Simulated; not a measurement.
One change: `BN([SiH3])[SiH2]C` becomes `BN(C)[SiH3]`.

PBE0-D4/def2-TZVP geometries, multiplicity 1. Each molecule was computed in one conformer, which needn't be the lowest.

```tsv
property	`BN([SiH3])[SiH2]C`
LUMO energy (PBE/def2-TZVPP) / eV	-1.50
HOMO–LUMO gap (PBE0/def2-TZVPP) / eV	7.72
HOMO energy (B3LYP/def2-TZVPP) / eV	-8.05
HOMO–LUMO gap (PBE/def2-TZVPP) / eV	5.54
HOMO energy (PBE0/def2-TZVPP) / eV	-8.27
size of the dipole moment (PBE/def2-TZVPP) / D	1.23
```

(1) Give the same properties after the change, and the shifts. (Best estimate.)

## Answers

(1) Computed: 
| property | `BN(C)[SiH3]` | shift |
| --- | --- | --- |
| LUMO energy (PBE/def2-TZVPP) / eV | -1.09 | 0.41 |
| HOMO–LUMO gap (PBE0/def2-TZVPP) / eV | 7.88 | 0.16 |
| HOMO energy (B3LYP/def2-TZVPP) / eV | -7.79 | 0.26 |
| HOMO–LUMO gap (PBE/def2-TZVPP) / eV | 5.70 | 0.16 |
| HOMO energy (PBE0/def2-TZVPP) / eV | -8.02 | 0.25 |
| size of the dipole moment (PBE/def2-TZVPP) / D | 1.56 | 0.33 |

With PBE0 the HOMO rises by 0.25 eV and the LUMO rises by 0.40 eV, so the gap widens by about 0.15 eV. PBE moves the HOMO by 0.26 eV and ωB97M-V by 0.20 eV. The zero-point energy changes by -42.0 kJ/mol with -9 modes. Dipoles are sizes alone; their direction can turn.

B3LYP here is the variant with VWN-RPA as its local correlation; programs differ in this.

Positive LUMOs are unbound, so they and the gaps depend on the basis.

Wall-clock times of runs on species here (12 to 15 atoms): PBE0-D4/def2-TZVPP single point (2 runs), 3 to 4.9 s each on 2 threads, plus one NVIDIA H100 GPU for one of the runs; PBE0-D4/def2-TZVP vibrational analysis (2 runs), 90 s to 3.8 min each on 2 threads, plus one NVIDIA H100 GPU for one of the runs. The processor was AMD EPYC 7R13 (where recorded). Some hosts and some GPUs were shared with other jobs. The program was a development build.
